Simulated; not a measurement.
Reactions of C₂H₂AlF (`FC#[C][AlH2]`).

Program: an electronic-structure code. Geometries: PBE0-D4/def2-TZVP. ΔE: electronic, gas phase. CCSD(T)/CBS is the MP2 limit (def2-TZVPP, def2-QZVPP) plus CCSD(T) − MP2 in def2-TZVPP, frozen cores. This one scheme is used for every species, atoms too. No spin–orbit coupling; open shells (•) take unrestricted orbitals. Spin–orbit coupling would lower the free atoms: a little for Al, C, F. Bonds to Ge are less sure, by a few kJ/mol each and by 10 to 20 or more in all where they break to atoms, as the def2 sets lack core-valence functions. Scalar relativity is left out up to krypton. One conformer a species, not always the lowest.

```json
{"reaction": "`FC#[C][AlH2]` + H₂ → `C#[C][AlH2]` + H–F", "CCSD/CBS(def2) (kJ/mol)": "-159", "CCSD(T)/CBS(def2) (kJ/mol)": "-156"}
{"reaction": "`FC#[C][AlH2]` + H₂ → `C#CF` + `[AlH3]`", "CCSD/CBS(def2) (kJ/mol)": "55", "CCSD(T)/CBS(def2) (kJ/mol)": "60"}
{"reaction": "`FC#[C][AlH2]` + CH₃SH → `CSC#[C][AlH2]` + H–F", "CCSD/CBS(def2) (kJ/mol)": "-115", "CCSD(T)/CBS(def2) (kJ/mol)": "-120"}
{"reaction": "`FC#[C][AlH2]` + `[F][GeH3]` → `[F][GeH2][AlH2]` + `C#CF`", "CCSD/CBS(def2) (kJ/mol)": "53", "CCSD(T)/CBS(def2) (kJ/mol)": "54"}
{"reaction": "`FC#[C][AlH2]` + `[OH][AlH2]` → `[AlH2][O][AlH2]` + `C#CF`", "CCSD/CBS(def2) (kJ/mol)": "-91", "CCSD(T)/CBS(def2) (kJ/mol)": "-88"}
{"reaction": "`FC#[C][AlH2]` → Al• + 2 C• + F• + 2 H•", "CCSD/CBS(def2) (kJ/mol)": "2107", "CCSD(T)/CBS(def2) (kJ/mol)": "2155"}
{"reaction": "`FC#[C][AlH2]` + `N=CO` → `N=C[O][AlH2]` + `C#CF`", "CCSD/CBS(def2) (kJ/mol)": "-49", "CCSD(T)/CBS(def2) (kJ/mol)": "-47"}
{"reaction": "`FC#[C][AlH2]` + CH₃SH → `C[S][AlH2]` + `C#CF`", "CCSD/CBS(def2) (kJ/mol)": "-40", "CCSD(T)/CBS(def2) (kJ/mol)": "-41"}
{"reaction": "`FC#[C][AlH2]` + NH₃ → `NC#CF` + `[AlH3]`", "CCSD/CBS(def2) (kJ/mol)": "155", "CCSD(T)/CBS(def2) (kJ/mol)": "158"}
{"reaction": "`FC#[C][AlH2]` + `C=C=N` → `C=C=[N][AlH2]` + `C#CF`", "CCSD/CBS(def2) (kJ/mol)": "-48", "CCSD(T)/CBS(def2) (kJ/mol)": "-47"}
```

Largest T1 diagnostic: 0.018, for Al•.

Wall-clock times of runs on species here (2 to 10 atoms): PBE0-D4/def2-TZVPP single point (19 runs), 0.05 to 6.5 s each; PBE0-D4/def2-TZVP relaxation (19 runs), 0.15 s to 1.9 min each; MP2/def2-QZVPP single point (10 runs), 5.5 to 17 s each; PBE0-D4/def2-TZVP vibrational analysis (18 runs), 0.15 to 99 s each. They ran on 2 to 4 threads of various AMD EPYC, Arm Neoverse and Intel Xeon processors (where recorded). Some hosts were shared, so the times are rough. The program was a development build.
